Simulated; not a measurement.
Born–Oppenheimer molecular dynamics of C$_{2}$H$_{8}$BFO (13 atoms, charge 0, multiplicity 1). It starts at the highest image of a converged band. Of that band: Neighbouring images differ by up to 2.1 eV, so the band resolves the path poorly. A vibrational analysis at the climbing image gives one clearly imaginary mode, 1478i cm⁻¹: a first-order saddle point.

All numbers below come from RKS B3LYP-D4/6-31G* in the program.

```
ensemble                      : NVE (velocity Verlet)
time step                     : 0.5 fs
steps asked                   : 155
starting velocities drawn for : 300 K
seed                          : 5076
```

Frames 1 fs apart, positions in Å.

Velocities at 65.0 fs (Å/ps):

```
B -3.84 -3.02 -20.61
H 27.43 -18.13 0.92
F 4.25 -7.61 1.92
C -7.74 -5.30 2.30
H 30.09 -4.33 12.58
H -1.18 4.11 2.59
H 5.68 -7.04 3.25
O 1.20 12.64 6.24
C -3.92 7.21 -1.16
H -7.91 10.74 13.39
H -1.30 -3.19 8.09
H 4.63 -16.29 15.18
H 23.64 -13.46 16.17
```

```xyz
13
Properties=species:S:1:pos:R:3 time_fs=65.0 energy_less_start_eV=-0.391 T=575
B -0.288 -0.602 0.208
H -0.660 -1.508 0.892
F 0.965 -0.204 0.360
C -1.056 -0.025 -1.049
H -0.844 -0.939 -1.662
H -2.145 0.010 -1.011
H -0.725 0.805 -1.685
O -0.492 2.148 1.328
C 0.876 2.213 1.792
H 1.094 1.400 2.519
H 1.609 2.157 0.985
H 0.963 3.192 2.245
H -0.376 1.613 0.510
13
Properties=species:S:1:pos:R:3 time_fs=66.0 energy_less_start_eV=-0.369 T=560
B -0.292 -0.605 0.187
H -0.634 -1.526 0.893
F 0.969 -0.211 0.362
C -1.064 -0.030 -1.047
H -0.815 -0.942 -1.650
H -2.147 0.014 -1.008
H -0.717 0.799 -1.679
O -0.491 2.160 1.334
C 0.872 2.221 1.791
H 1.086 1.413 2.531
H 1.608 2.153 0.993
H 0.969 3.177 2.263
H -0.356 1.602 0.528
13
Properties=species:S:1:pos:R:3 time_fs=67.0 energy_less_start_eV=-0.338 T=538
B -0.296 -0.608 0.166
H -0.610 -1.540 0.891
F 0.974 -0.219 0.364
C -1.072 -0.037 -1.045
H -0.790 -0.944 -1.641
H -2.152 0.016 -1.002
H -0.707 0.793 -1.668
O -0.488 2.172 1.339
C 0.868 2.227 1.791
H 1.077 1.430 2.540
H 1.607 2.150 0.997
H 0.978 3.169 2.286
H -0.345 1.599 0.552
13
Properties=species:S:1:pos:R:3 time_fs=68.0 energy_less_start_eV=-0.304 T=514
B -0.299 -0.611 0.146
H -0.588 -1.549 0.885
F 0.979 -0.227 0.366
C -1.079 -0.044 -1.044
H -0.770 -0.944 -1.634
H -2.159 0.016 -0.995
H -0.694 0.787 -1.651
O -0.486 2.183 1.343
C 0.863 2.234 1.792
H 1.069 1.449 2.545
H 1.607 2.146 0.999
H 0.990 3.168 2.312
H -0.344 1.602 0.580
13
Properties=species:S:1:pos:R:3 time_fs=69.0 energy_less_start_eV=-0.259 T=482
B -0.302 -0.614 0.127
H -0.571 -1.552 0.873
F 0.983 -0.234 0.368
C -1.086 -0.051 -1.043
H -0.756 -0.944 -1.631
H -2.170 0.013 -0.987
H -0.680 0.783 -1.630
O -0.482 2.194 1.347
C 0.859 2.240 1.794
H 1.060 1.468 2.548
H 1.606 2.144 0.999
H 1.003 3.174 2.341
H -0.351 1.606 0.605
13
Properties=species:S:1:pos:R:3 time_fs=70.0 energy_less_start_eV=-0.211 T=449
B -0.304 -0.617 0.110
H -0.557 -1.551 0.855
F 0.987 -0.242 0.369
C -1.093 -0.059 -1.043
H -0.749 -0.944 -1.632
H -2.180 0.007 -0.980
H -0.665 0.780 -1.604
O -0.479 2.205 1.351
C 0.854 2.247 1.796
H 1.052 1.484 2.549
H 1.605 2.143 0.999
H 1.018 3.182 2.367
H -0.368 1.609 0.623
13
Properties=species:S:1:pos:R:3 time_fs=71.0 energy_less_start_eV=-0.183 T=429
B -0.304 -0.622 0.095
H -0.550 -1.546 0.831
F 0.991 -0.249 0.370
C -1.099 -0.066 -1.044
H -0.749 -0.944 -1.639
H -2.191 -0.002 -0.974
H -0.652 0.778 -1.576
O -0.475 2.216 1.355
C 0.851 2.255 1.801
H 1.045 1.495 2.551
H 1.602 2.143 0.999
H 1.031 3.191 2.388
H -0.392 1.607 0.632
13
Properties=species:S:1:pos:R:3 time_fs=72.0 energy_less_start_eV=-0.182 T=428
B -0.302 -0.627 0.082
H -0.549 -1.539 0.804
F 0.995 -0.257 0.371
C -1.105 -0.073 -1.045
H -0.757 -0.945 -1.650
H -2.198 -0.014 -0.969
H -0.640 0.779 -1.546
O -0.472 2.227 1.359
C 0.848 2.263 1.806
H 1.040 1.499 2.553
H 1.597 2.146 1.000
H 1.043 3.198 2.401
H -0.421 1.600 0.632
13
Properties=species:S:1:pos:R:3 time_fs=73.0 energy_less_start_eV=-0.195 T=438
B -0.298 -0.632 0.071
H -0.555 -1.535 0.775
F 0.997 -0.264 0.372
C -1.111 -0.079 -1.047
H -0.772 -0.945 -1.666
H -2.203 -0.029 -0.966
H -0.631 0.783 -1.517
O -0.469 2.238 1.363
C 0.846 2.272 1.812
H 1.036 1.496 2.556
H 1.589 2.152 1.004
H 1.053 3.201 2.405
H -0.456 1.594 0.628
13
Properties=species:S:1:pos:R:3 time_fs=74.0 energy_less_start_eV=-0.217 T=453
B -0.292 -0.638 0.063
H -0.569 -1.535 0.748
F 1.000 -0.272 0.371
C -1.117 -0.086 -1.050
H -0.793 -0.945 -1.687
H -2.204 -0.044 -0.964
H -0.626 0.789 -1.489
O -0.466 2.248 1.366
C 0.846 2.282 1.820
H 1.033 1.488 2.560
H 1.581 2.160 1.010
H 1.058 3.203 2.401
H -0.493 1.592 0.628
13
Properties=species:S:1:pos:R:3 time_fs=75.0 energy_less_start_eV=-0.253 T=478
B -0.285 -0.644 0.057
H -0.589 -1.543 0.724
F 1.002 -0.279 0.371
C -1.122 -0.092 -1.054
H -0.821 -0.944 -1.713
H -2.204 -0.060 -0.963
H -0.627 0.797 -1.463
O -0.464 2.259 1.369
C 0.846 2.291 1.828
H 1.031 1.477 2.562
H 1.573 2.170 1.018
H 1.061 3.204 2.391
H -0.531 1.598 0.634
13
Properties=species:S:1:pos:R:3 time_fs=76.0 energy_less_start_eV=-0.297 T=509
B -0.276 -0.651 0.053
H -0.616 -1.559 0.704
F 1.003 -0.286 0.370
C -1.126 -0.098 -1.058
H -0.853 -0.940 -1.742
H -2.204 -0.076 -0.963
H -0.633 0.806 -1.441
O -0.462 2.270 1.370
C 0.847 2.300 1.837
H 1.030 1.467 2.561
H 1.566 2.182 1.025
H 1.060 3.209 2.378
H -0.568 1.613 0.649
```

Of the whole run (78 fs, mean temperature of the second half 523 K): The conserved energy stayed within 0.11 meV per atom of its start (net change 0.014 meV per atom), so the integration is sound. The system heated up, since it started high on the potential surface and ran downhill. A run of 0.077 ps of so small a system gives no equilibrium averages. The orbitals stay closed-shell, which can raise the energy where a bond breaks towards radicals; this wasn't checked here.

The run took 11 min on 2 threads of Intel(R) Xeon(R) Processor @ 2.50GHz (Skylake/Cascade Lake) (shared host), peak memory 0.2 GiB.
